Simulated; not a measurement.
Ag+, 46 electrons, occupied as [Kr] 4d10. Calculated with a radial shooting solver on a logarithmic mesh with Libxc functionals: scalar-relativistic Kohn-Sham, PBEsol, spin-unpolarised, spherical densities, finite nucleus; Fermi nuclear charge, rms radius 4.5454 fm.

Normalised radial functions P(r) = r R(r), r in bohr:

r	3s
0.004733	0.3811
0.006363	0.4615
0.008555	0.5403
0.0115	0.6020
0.01546	0.6211
0.02079	0.5621
0.02818	0.3784
0.03788	0.0537
0.05093	-0.3900
0.06848	-0.8333
0.09207	-1.0468
0.1238	-0.7720
0.1664	0.0648
0.2255	1.1647
0.3032	1.8261
0.4077	1.6829
0.5481	0.9958
0.737	0.3663
0.9908	0.0765
1.332	0.0079
1.805	0.0003
2.427	0.0000
3.263	0.0000
4.388	0.0000
5.899	0.0000
7.931	0.0000
10.66	0.0000

3s: eigenvalue -691.21 eV, 2 radial nodes at r = 0.0394, 0.163 bohr, <r> = 0.369 bohr, 90 % of the charge inside 0.543 bohr.

Cost: the calculation behind this needed 0.1 s (wall time) on one thread (processor not recorded).
